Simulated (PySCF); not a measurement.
PySCF input:

```python
from pyscf import gto, scf, dft

mol = gto.M(
    atom='''
    Sn   -0.22632255   -0.10713605   -0.18719715
    O     1.25384322    0.49019374    1.01936476
    H     1.28538196    1.43525240    1.20493941
    ''',
    basis='def2-tzvpd',
    ecp='def2-tzvp',
    charge=0,
    spin=1,
    verbose=4,
)

mf = dft.UKS(mol, xc='mn15').density_fit(auxbasis='def2-universal-jkfit')
mf.grids.level = 4
mf.conv_tol = 1e-9
mf.max_cycle = 100
mf.max_memory = 1500
mf.kernel()
if not mf.converged:
    mf = mf.newton()
    mf.kernel(mf.make_rdm1())
for _ in range(2):
    mo, _, stable, _ = mf.stability(return_status=True)
    if stable:
        break
    mf.kernel(mf.make_rdm1(mo, mf.mo_occ))
mf.analyze()
```

What final total energy does it print?

-289.62697 Eh (MN15/def2-TZVPD).

It need not be the lowest isomer of its formula.
